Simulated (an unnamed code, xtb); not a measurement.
# Ranking isomers of CH3ClFSi

4 gas-phase structures of CH3ClFSi, found in a search over its isomers (lower ones may exist). Each was relaxed with GFN2-xTB; where two conformers were screened, the lower at r2SCAN-D4/def2-SVP is listed:

A. `FC[SiH]Cl`, a doublet
B. `C[Si](F)Cl`, a doublet
C. `[CH2][Si@@H](F)Cl`, a doublet
D. `F[SiH2][CH]Cl`, a doublet

Estimate their order in r2SCAN-D4/def2-SVP energy at these geometries, lowest first.

Calculated order at r2SCAN-D4/def2-SVP: B (0.0), C (45.5), D (203.5), A (239.0) kJ/mol.

Energies above the lowest of each column, in kJ/mol; the last columns are at B3LYP-D3(BJ)/def2-SVP geometries and were run for some of them only (a dash: not run or not comparable):

```tsv
structure	GFN2-xTB	HF/STO-3G	r2SCAN-D4/def2-SVP	B3LYP-D3(BJ)/def2-SVP	CCSD(T)/def2-SVP + ΔMP2/def2-TZVPP
B	0.0	0.0	0.0	0.0	0.0
C	45.9	44.4	45.5	45.8	39.5
D	116.5	210.3	203.5	–	–
A	163.0	121.5	239.0	–	–
```

Every level run on B puts it lowest or level with the lowest. Some further structures that were screened fall inside this span and aren't listed. Flexible structures stand in one conformer each, not always the lowest. Frequencies (B3LYP-D3(BJ)/def2-SVP) were run for B, C alone. Open shells are spin-unrestricted. ΔMP2 is the change of the MP2 energy from the smaller to the larger basis.

Over these structures GFN2-xTB departs from r2SCAN-D4/def2-SVP by 40.8 kJ/mol on average once a common shift is removed. The r2SCAN-D4/def2-SVP energy: about 2.8 s on a shared host (unnamed code, xtb 6.7.1).

Hardware for the timed runs behind this: one thread of Intel Xeon Platinum 8488C (Sapphire Rapids). The machines were shared, and the unnamed code was a development build.
